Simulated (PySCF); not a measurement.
Structure problem from calculated spectra and properties.

Formula: C4H9FOS.

* Dipole: 3.49 D [wB97X-D/pcSseg-1]
* 13C NMR: chemical shifts (computed TMS as zero) by class: 78.3 (1 C), 56.9 (1 C), 40.8 (1 C), 22.9 (1 C) ppm [GIAO wB97X-D/pcSseg-1]
* NMR, other nuclei: isotropic shieldings of nuclei other than C and H, by class: 290 (1 O), 377 (1 F), 215 (1 S) ppm [GIAO wB97X-D/pcSseg-1]
* Rotational structure: rotational constants A, B, C: 3.631, 1.427, 1.248 GHz [PBE0-D3(BJ)/def2-SVP]
* 1H NMR: chemical shifts (computed TMS as zero) by class: 5.80 (1 H), 2.44 (3 H), 2.18 (1 H), 2.06 (1 H), 1.45 (3 H) ppm [GIAO wB97X-D/pcSseg-1]

Gas-phase values; electronic properties from PySCF, density fitting. Levels stand in brackets. NMR shifts are as computed; neighbouring signals can stand in another order in a measured spectrum. Isolated species at its PBE0-D3(BJ)/def2-SVP geometry (one conformer only). Each NMR value is the plain mean over a class of atoms that symmetry, rotation or inversion makes alike.

Q: What is the compound? Reason from the data.

A: Numbering: `[CH3:1][C@@H:2]([F:3])[CH2:4][S@:5]([CH3:6])=[O:7]`. 4 carbons fall into 4 classes; from least to most shielded: sp3 C–F carbon [C2] (78.3 ppm), sp3 carbon bound to sulfur [C4] (56.9 ppm), S-methyl carbon [C6] (40.8 ppm), methyl carbon [C1] (22.9 ppm). Hydrogen classes from least to most shielded: 1 H on an sp3 C–F carbon, C2 (5.80 ppm), 3 H on an S-methyl carbon, C6 (2.44 ppm, a mean of values up to 1.9 ppm apart in this geometry), 1 H on an sp3 carbon bound to sulfur, C4 (2.18 ppm), 1 H on an sp3 carbon bound to sulfur, C4 (2.06 ppm), 3 H on a methyl carbon, C1 (1.45 ppm, a mean of values up to 1.1 ppm apart in this geometry). The other shieldings belong to: 290 ppm, sulfinyl oxygen [O7]; 377 ppm, alkyl fluorine [F3]; 215 ppm, sulfinyl sulfur [S5]. The optimised geometry has point group C1 and is an asymmetric top. Structure: `C[C@@H](F)C[S@](C)=O`. The assignments are read from this structure; whether some other isomer fits the data as well wasn't checked. The mirror image fits equally.

The values belong to the conformer `[CH3:1][C@@H:2]([F:3])[CH2:4][S@:5]([CH3:6])=[O:7]`: C1–C2–C4–S5 160°, C2–C4–S5–C6 73°.

The wB97X-D/pcSseg-1 NMR shielding run behind this (16 atoms in its input) took 45 s on one thread (processor not recorded).
